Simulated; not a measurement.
Db2+, configuration [Rn] 5f14 6d2 7s1. Method: scalar-relativistic Kohn-Sham, PBE, spin-polarised, spherical densities, finite nucleus; open shells are filled with parallel spins first (spin-orbit coupling, left out, can overturn this in heavy ions); Fermi nuclear charge, rms radius 5.96 fm (estimated from 0.836 A^(1/3) + 0.57 fm); computed with a radial shooting solver on a logarithmic mesh with Libxc functionals.

Normalised radial functions P(r) = r R(r), r in bohr:

```
   r/bohr * 6p down (the largest magnitude, 0.985, reaches the edge; | marks zero)
 0.002648                             *
 0.004212                             |*
 0.006753                             | *
  0.01074                             |  *
  0.01708                             |    *
  0.02738                             |    *
  0.04355                             | *
  0.06927                        *    |
    0.111                       *     |
   0.1766                             |      *
   0.2809                             |    *
   0.4503               *             |
   0.7162                             | *
    1.139                             |                          *
    1.826                             |                 *
    2.904                             |   *
    4.619                             *
    7.405                             *
```

6p down: eigenvalue -53.586 eV, 4 radial nodes at r = 0.0497, 0.141, 0.317, 0.695 bohr, <r> = 1.40 bohr, 90 % of the charge inside 2.01 bohr.

The calculation behind this took 0.38 s on one thread (processor not recorded).
